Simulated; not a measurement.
The numbers below are computed, except where a source is named.
Bh+, 106 electrons, occupied as [Rn] 5f14 7s(up 0.5, down 0.5) 6d(up 4, down 1) (fractional occupations, a model configuration).

Level of theory: scalar-relativistic Kohn-Sham, r2SCAN, spin-polarised, spherical densities, finite nucleus; meta-GGA in the generalised Kohn-Sham scheme; Fermi nuclear charge, rms radius 5.97 fm (estimated from 0.836 A^(1/3) + 0.57 fm) (a radial shooting solver on a logarithmic mesh with Libxc functionals).

Energy parts (eV):
part                       energy
total                 -1128855.41
kinetic                1439887.44
electron-nucleus      -2959215.10
Hartree                 407474.09
exchange-correlation    -17001.84

Orbitals (lengths in bohr, moments of r in powers of bohr; r(max) is where P^2 peaks; r(90%) holds 90 % of the orbital's charge):
| orbital | occ. | eigenvalue (eV) | r(max) | <1/r> | r(90%) |
|---|---|---|---|---|---|
| 1s down | 1 | -170044.9 | 0.005937 | 166.9 | 0.0202 |
| 1s up | 1 | -170044.9 | 0.005937 | 166.9 | 0.0202 |
| 2s up | 1 | -33901.91 | 0.03746 | 39.44 | 0.0707 |
| 2s down | 1 | -33901.81 | 0.03746 | 39.44 | 0.0707 |
| 2p up | 3 | -26272.99 | 0.03389 | 29.47 | 0.0725 |
| 2p down | 3 | -26272.90 | 0.03389 | 29.47 | 0.0725 |
| 3s up | 1 | -8986.927 | 0.1076 | 14.23 | 0.172 |
| 3s down | 1 | -8986.920 | 0.1076 | 14.23 | 0.172 |
| 3p up | 3 | -6931.380 | 0.1146 | 11.51 | 0.187 |
| 3p down | 3 | -6931.370 | 0.1146 | 11.51 | 0.187 |
| 3d up | 5 | -5554.663 | 0.09472 | 10.43 | 0.177 |
| 3d down | 5 | -5554.607 | 0.09472 | 10.43 | 0.177 |
| 4s up | 1 | -2508.884 | 0.2385 | 6.227 | 0.355 |
| 4s down | 1 | -2508.822 | 0.2385 | 6.227 | 0.355 |
| 4p up | 3 | -1840.894 | 0.2629 | 5.200 | 0.397 |
| 4p down | 3 | -1840.853 | 0.2629 | 5.200 | 0.397 |
| 4d up | 5 | -1313.902 | 0.2655 | 4.666 | 0.419 |
| 4d down | 5 | -1313.841 | 0.2655 | 4.666 | 0.419 |
| 4f up | 7 | -806.6852 | 0.2254 | 4.312 | 0.415 |
| 4f down | 7 | -806.6212 | 0.2254 | 4.312 | 0.415 |
| 5s up | 1 | -622.0938 | 0.4802 | 2.908 | 0.701 |
| 5s down | 1 | -621.8849 | 0.4802 | 2.908 | 0.701 |
| 5p up | 3 | -404.7840 | 0.5435 | 2.425 | 0.808 |
| 5p down | 3 | -404.6222 | 0.5436 | 2.424 | 0.808 |
| 5d up | 5 | -217.2778 | 0.6001 | 2.061 | 0.938 |
| 5d down | 5 | -217.1553 | 0.6002 | 2.060 | 0.938 |
| 6s up | 1 | -107.2650 | 0.9789 | 1.274 | 1.50 |
| 6s down | 1 | -106.5642 | 0.9767 | 1.283 | 1.49 |
| 6p up | 3 | -53.5124 | 1.193 | 0.9715 | 1.93 |
| 6p down | 3 | -51.7924 | 1.185 | 0.9852 | 1.90 |
| 5f up | 7 | -44.8215 | 0.6848 | 1.574 | 1.28 |
| 5f down | 7 | -44.4826 | 0.6845 | 1.580 | 1.27 |
| 7s up | 0.5 | -15.1288 | 2.360 | 0.4738 | 3.86 |
| 7s down | 0.5 | -13.1942 | 2.428 | 0.4485 | 4.07 |
| 6d up | 4 | -12.9722 | 1.645 | 0.6215 | 3.14 |
| 6d down | 1 | -10.6523 | 1.633 | 0.6105 | 3.30 |

The highest occupied level is 6d down at -10.652 eV. The spin density at the nucleus is -42.6 e/bohr^3 (1s 0.3, 2s -8.0, 3s 4.1, 4s 8.5, 5s 0.4, 6s -127.8, 7s 79.9). The density falls to 0.001 e/bohr^3 at r = 4.31 bohr. Spin moment in Bohr magnetons: 3.

The run behind this took 0.32 s of wall time on one thread (processor not recorded).
